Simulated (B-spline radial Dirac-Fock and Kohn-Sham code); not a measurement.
## Elastic scattering of 531 eV electrons by neutral californium

Method: relativistic (Dirac) partial waves in the static field of the Dirac-Fock atom with Furness-McCarthy exchange, without polarisation or absorption potentials. Computed with a radial B-spline solver.

| θ (°) | dσ/dΩ (a₀²/sr) | Sherman function |
| --- | --- | --- |
| 0 | 221 | 0.000 |
| 10 | 25.5 | 0.002 |
| 20 | 5.01 | 0.030 |
| 30 | 1.82 | 0.020 |
| 40 | 0.267 | -0.227 |
| 50 | 0.654 | -0.004 |
| 60 | 0.970 | 0.101 |
| 70 | 0.374 | 0.247 |
| 80 | 0.0145 | -0.696 |
| 90 | 0.373 | -0.256 |
| 100 | 0.586 | -0.167 |
| 110 | 0.250 | -0.188 |
| 120 | 0.00365 | -0.553 |
| 130 | 0.164 | 0.080 |
| 140 | 0.229 | 0.035 |
| 150 | 0.0349 | -0.084 |
| 160 | 0.198 | -0.055 |
| 170 | 0.910 | -0.011 |
| 180 | 1.35 | 0.000 |

The total elastic cross section is 15.9 a₀², the first transport cross section 3.87 a₀² and the second, weighted with (3/2) sin²θ, 5.23 a₀². The mean deflection is ⟨1 − cos θ⟩ = 0.244, and 11 % of the collisions scatter beyond 90°.

On this grid of angles the cross section has minima near 40°, 80°, 120°, 150°, from interference among the few low partial waves with large phase shifts.

Phase shifts modulo π (rad) for κ = −1 to −5: 0.706, 1.416, -0.950, -0.383, 0.155.
